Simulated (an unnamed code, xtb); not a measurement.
Isomers of C3H6GeO3 in order of energy

4 gas-phase structures of C3H6GeO3, from a drawn sample of its isomers (lower ones may exist). Each was relaxed with GFN2-xTB; where two conformers were screened, the lower at r2SCAN-D4/def2-SVP is listed:

A. `C=C([O][GeH3])C(=O)O`, a singlet
B. `CC(=O)O[C](=O)[GeH3]`, a singlet
C. `O=[CH][GeH]1[O]CC[O]1`, a singlet
D. `C[C](=O)[GeH2][C](=O)O`, a singlet

Estimate their order in r2SCAN-D4/def2-SVP energy at these geometries, lowest first.

Calculated order at r2SCAN-D4/def2-SVP: A (0.0), B (4.8), D (7.3), C (13.1) kcal/mol.

Energies above the lowest of each column, in kcal/mol; the last columns are at PBE0-D3(BJ)/def2-SVP geometries:

| structure | GFN2-xTB | HF/STO-3G | r2SCAN-D4/def2-SVP | PBE0-D3(BJ)/def2-SVP | CCSD(T)/def2-SVP + ΔMP2/def2-TZVPP |
| --- | --- | --- | --- | --- | --- |
| A | 0.0 | 31.7 | 0.0 | 0.0 | 0.0 |
| B | 12.9 | 10.6 | 4.8 | 4.5 | 6.1 |
| D | 26.7 | 26.7 | 7.3 | 6.7 | 5.8 |
| C | 14.6 | 0.0 | 13.1 | 10.8 | 2.9 |

CCSD(T)/def2-SVP + ΔMP2/def2-TZVPP puts A lowest; HF/STO-3G picks C. CCSD(T)/def2-SVP + ΔMP2/def2-TZVPP orders those it was run on as A (0.0), C (2.9), D (5.8), B (6.1) kcal/mol. Less than 1 kcal/mol parts D and B, so the order within that pair means little. Flexible structures stand in one conformer each, not always the lowest. The ΔMP2 step shifts differences by up to 10.2 kcal/mol, which makes them less sure. ΔMP2 is the change of the MP2 energy from the smaller to the larger basis.

Over these structures GFN2-xTB departs from r2SCAN-D4/def2-SVP by 6.5 kcal/mol on average once a common shift is removed. The r2SCAN-D4/def2-SVP energy: about 2.4 s on a shared host (unnamed code, xtb 6.7.1).

Hardware used for the timed runs behind this: 4 threads of Arm Neoverse V1. The machines were shared with other jobs. The unnamed code was a development build.
